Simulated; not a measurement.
Consider the ligand exchange at the Si–N bond: `F/C=N/[SiH2]F` + `OC(O)F` → `OC(F)O[SiH2]F` + `N=CF`.

Computed with an electronic-structure code on PBE0-D4/def2-TZVP structures; ΔE is electronic, products minus reactants. CBS: MP2 limit from def2 TZ/QZ plus the TZ coupled-cluster correction, frozen cores. This one scheme is used for every species. Functionals use def2-TZVPP. B3LYP here is the variant with VWN-RPA as its local correlation; programs differ in this. One conformer a species, not always the lowest.

`F/C=N/[SiH2]F`:

Cartesian coordinates in Å:
```
F 0.239 2.610 0.775
C -0.018 1.304 0.700
N 0.278 0.651 -0.305
Si 0.062 -1.010 -0.653
F -0.641 -1.791 0.556
H -0.496 0.974 1.625
H 1.393 -1.614 -0.865
H -0.817 -1.124 -1.833
```

`OC(O)F`:

Cartesian coordinates in Å:
```
O -0.716 0.639 0.715
C -0.164 -0.031 -0.358
O 0.985 -0.703 -0.041
F 0.086 0.939 -1.276
H -0.930 -0.011 1.391
H -0.845 -0.761 -0.809
H 1.584 -0.073 0.379
```

`OC(F)O[SiH2]F`:

Cartesian coordinates in Å:
```
O 1.893 -0.417 -1.240
C 0.716 -0.656 -0.621
F 0.914 -1.398 0.528
O 0.104 0.523 -0.257
Si -1.200 0.712 0.725
F -2.424 -0.118 0.130
H 2.371 0.251 -0.734
H 0.093 -1.259 -1.285
H -0.949 0.211 2.089
H -1.516 2.150 0.665
```

`N=CF`:

```xyz
5

N    -0.948    0.026   -0.114
C     0.286   -0.114   -0.095
F     0.879   -0.911   -0.977
H    -1.246    0.664    0.618
H     1.029    0.335    0.567
```

```tsv
level	ΔE (eV)
ωB97X-V	-0.45
B3LYP	-0.43
```

(1) What does CCSD(T)/CBS give? (An estimate is asked.)

Largest T1 diagnostic among the species: 0.013.

Answers

(1) The program gave: -0.46 eV. The listed levels differ from it by 0.01, 0.03 eV.

CCSD(T)/CBS has its own doubt, a few kJ/mol and more with outer-core shells, so smaller differences from it don't rank the levels.

Wall times of runs on species here (5 to 10 atoms): PBE0-D4/def2-TZVPP single point (4 runs), 0.75 to 3.2 s each on 2 to 4 threads; wB97X-V/def2-TZVPP single point (4 runs), 2.4 to 9.5 s each on 2 to 4 threads; PBE0-D4/def2-TZVP vibrational analysis (3 runs), 18 s to 2.3 min each on 2 threads; CCSD(T)/def2-TZVPP single point (4 runs), 5.5 s to 2.6 min each on 2 to 4 threads. They ran on various Arm Neoverse and Intel Xeon processors. The hosts were shared, so the times are rough. The program was a development build.
